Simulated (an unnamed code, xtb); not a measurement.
# Relative energy of two conformers of CH7FSi2

We compare I, `F[SiH2]C[SiH3]`, a singlet, with II, `F[SiH2]C[SiH3]`, a singlet. Both are isolated molecules in the gas phase, relaxed with B3LYP/6-31G*.

I (Å):

| atom | x (Å) | y (Å) | z (Å) |
| --- | --- | --- | --- |
| C | 0.4351 | 0.1397 | -1.3935 |
| F | 2.4175 | 1.2786 | -3.1177 |
| Si | 1.7736 | 1.4233 | -1.6379 |
| Si | -0.5731 | 0.3319 | 0.1977 |
| H | 1.2104 | 2.7938 | -1.5177 |
| H | 2.8624 | 1.2321 | -0.6444 |
| H | 0.8907 | -0.8595 | -1.4037 |
| H | -0.2601 | 0.1786 | -2.2433 |
| H | -1.3996 | 1.5675 | 0.1420 |
| H | 0.3244 | 0.4270 | 1.3819 |
| H | -1.4779 | -0.8333 | 0.3904 |

II (Å):

```yaml
atoms:
  - { symbol: C, position_ang: [-0.5570, 0.7458, -0.2557] }
  - { symbol: F, position_ang: [2.1493, -0.1451, -0.2842] }
  - { symbol: Si, position_ang: [-0.6733, 0.1110, 1.5274] }
  - { symbol: Si, position_ang: [0.8511, 0.0073, -1.2446] }
  - { symbol: H, position_ang: [0.4793, -1.3440, -1.7389] }
  - { symbol: H, position_ang: [0.4113, 0.6892, 2.3610] }
  - { symbol: H, position_ang: [1.2337, 0.8753, -2.3896] }
  - { symbol: H, position_ang: [-1.4977, 0.5136, -0.7744] }
  - { symbol: H, position_ang: [-0.5605, -1.3726, 1.5556] }
  - { symbol: H, position_ang: [-1.9825, 0.4901, 2.1276] }
  - { symbol: H, position_ang: [-0.4677, 1.8394, -0.2321] }
```

Estimate which is lower in electronic energy at CCSD(T)/def2-SVP + ΔMP2/def2-TZVPP, and by roughly how much.

Too close to call at this level: CCSD(T)/def2-SVP + ΔMP2/def2-TZVPP gives E(II) − E(I) = +0.014 eV.

How the difference moves with the method:

| level | geometry | E(II) − E(I) (eV) | departure from the last row (eV) | job, with rough time for the two |
| --- | --- | --- | --- | --- |
| B3LYP/6-31G* | B3LYP/6-31G* | +0.002 | −0.012 | optimisation, 4.4 min |
| HF/def2-SVP | B3LYP/6-31G* | −0.006 | −0.020 | part of the CCSD(T) run |
| MP2/def2-SVP | B3LYP/6-31G* | −0.004 | −0.018 | part of the CCSD(T) run |
| CCSD(T)/def2-SVP | B3LYP/6-31G* | −0.005 | −0.020 | single point |
| CCSD(T)/def2-SVP + ΔMP2/def2-TZVPP | B3LYP/6-31G* | +0.014 |  | single point, 86 s |

The largest departure from CCSD(T)/def2-SVP + ΔMP2/def2-TZVPP is that of HF/def2-SVP, 0.020 eV. Levels run at GFN2-xTB geometries aren't shown. The last row adds to CCSD(T) the change of the MP2 difference between the two basis sets, here +0.020 eV.

With harmonic frequencies from B3LYP/6-31G* (ideal gas, rigid rotor, one conformer each, 298.15 K, 1 atm): on the last row, ΔE + ΔZPE = +0.020 eV. A mode under 50 cm⁻¹ makes harmonic enthalpies and free energies unreliable, so none is given.

The correlated steps freeze 12 core orbitals. Programs: unnamed code; the last row on 1 thread of AMD EPYC (Zen 3) on a shared host.

The machines were shared, and the unnamed code was a development build.
